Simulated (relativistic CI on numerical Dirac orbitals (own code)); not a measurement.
**Sensitivity of the levels of Es LXXXV to α and to the nuclear radius**

Calculated at this level of theory: Dirac-Coulomb-Breit CI, KLI orbitals optimised for each configuration, derivatives by finite differences, unscaled Slater integrals, QED left out (own radial code, finite nucleus).

CI space (outside the closed core [Ne]): 3s²3p³, 3s²3p²3d, 3s3p⁴, 3s²3p3d², 3p⁵, 3s3p³3d, 3p³3d², 3s3p²3d². Levels of other configurations are missing.

With x = (α/α₀)² − 1 an excitation energy changes as ω = ω₀ + qx; K = 2q/ω₀ is the relative enhancement. Terms are leading LS components, so labels can repeat. The field-shift factor is F = δν/δ⟨r²⟩ for the transition from the lowest level.

Lowest level 3s²3p³ ²P°3/2.

```
         Level  ω₀ (cm⁻¹)   q (cm⁻¹)      K  F (GHz/fm²)
3s²3p²3d ²D3/2    2739760     277200  0.202          247
3s²3p²3d ²D5/2    5406901  2.913e+06   1.08          496
 3s²3p³ ⁴S°3/2   12054500  1.835e+07   3.04       -13800
 3s²3p³ ²D°5/2   12179075  1.832e+07   3.01       -13900
 3s²3p³ ²P°1/2   12367293  1.836e+07   2.97       -13800
   3s3p⁴ ⁴P5/2   14462450  1.924e+07   2.66       -88000
3s²3p²3d ⁴F3/2   14667845   1.88e+07   2.56       -37100
3s²3p²3d ⁴F5/2   14738732  1.859e+07   2.52       -16000
3s²3p²3d ⁴D1/2   14759987  1.875e+07   2.54       -31300
   3s3p⁴ ²S1/2   14826238    1.9e+07   2.56       -56800
3s²3p²3d ²D3/2   14842173  1.879e+07   2.53       -37100
3s²3p²3d ²G7/2   14870882  1.855e+07   2.49       -13500
3s²3p²3d ²D5/2   15272575  1.874e+07   2.45       -18100
```

At this charge energies of transitions that change n are usually good to better than 1 %, and those within a shell (Δn = 0) to a few per cent.
